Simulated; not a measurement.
Reactions of `[CH3][AlH][CH2][GeH3]`.

Program: an electronic-structure code. Geometries: PBE0-D4/def2-TZVP. ΔE: electronic, gas phase. CBS: MP2 limit from def2 TZ/QZ plus the TZ coupled-cluster correction, frozen cores. This one scheme is used for every species. DFT in def2-TZVPP. For Ga, Ge outer-core shells are correlated without core-valence functions, which leaves a few kJ/mol of doubt a bond. Scalar relativity is left out up to krypton. One conformer a species, not always the lowest. Close contacts that the SMILES don't draw, and that count in the energies: H···Al 1.98 Å in `[CH3][AlH][SiH2]S[SiH3]`.

| reaction | CCSD(T)/CBS(def2) (kJ/mol) |
| --- | --- |
| `[CH3][AlH][CH2][GeH3]` + `[GaH3]` → `[CH3][AlH][CH2][GaH2]` + GeH₄ | ? |
| `[CH3][AlH][CH2][GeH3]` + `C[SiH2]O` → `[CH3][AlH][O][SiH2]C` + `[CH3][GeH3]` | -158 |
| `[CH3][AlH][CH2][GeH3]` + `C#CC` → `C#CC[CH2][GeH3]` + `[CH3][AlH2]` | 63 |
| `[CH3][AlH][CH2][GeH3]` + `CCN` → `NC[CH2][GeH3]` + `[CH3][AlH][CH3]` | ? |
| `[CH3][AlH][CH2][GeH3]` + `N=C(F)F` → `CN=C(F)F` + `[AlH2][CH2][GeH3]` | 72 |
| `[CH3][AlH][CH2][GeH3]` + `BC(=C)O` → `BC(=C)[O][GeH3]` + `[CH3][AlH][CH3]` | ? |
| `[CH3][AlH][CH2][GeH3]` + CH₄ → `C[CH2][GeH3]` + `[CH3][AlH2]` | 71 |
| `[CH3][AlH][CH2][GeH3]` + `CO[SiH](O)F` → `CO[SiH](F)[O][GeH3]` + `[CH3][AlH][CH3]` | -39 |
| `[CH3][AlH][CH2][GeH3]` + `BO[SiH2]S[SiH3]` → `[CH3][AlH][SiH2]S[SiH3]` + `BO[CH2][GeH3]` | 186 |

(1) Fill in the missing values. (Best estimate.)

Largest T1 diagnostic: 0.013, for `BO[CH2][GeH3]`.

Answers

(1) The program gave: `[CH3][AlH][CH2][GeH3]` + `[GaH3]` → `[CH3][AlH][CH2][GaH2]` + GeH₄: -23.9 kJ/mol; `[CH3][AlH][CH2][GeH3]` + `CCN` → `NC[CH2][GeH3]` + `[CH3][AlH][CH3]`: +15.8 kJ/mol; `[CH3][AlH][CH2][GeH3]` + `BC(=C)O` → `BC(=C)[O][GeH3]` + `[CH3][AlH][CH3]`: -17.7 kJ/mol.

Wall times of runs on species here (4 to 14 atoms): PBE0-D4/def2-TZVPP single point (25 runs), 0.25 to 15 s each on 2 to 4 threads, plus one NVIDIA H100 GPU for 2 of the runs; PBE0-D4/def2-TZVP vibrational analysis (18 runs), 1.7 s to 6.5 min each on 2 to 4 threads, plus one NVIDIA H100 GPU for 2 of the runs. They ran on various AMD EPYC, Arm Neoverse and Intel Xeon processors (where recorded). Some hosts and some GPUs were shared, so the times are rough. The program was a development build.
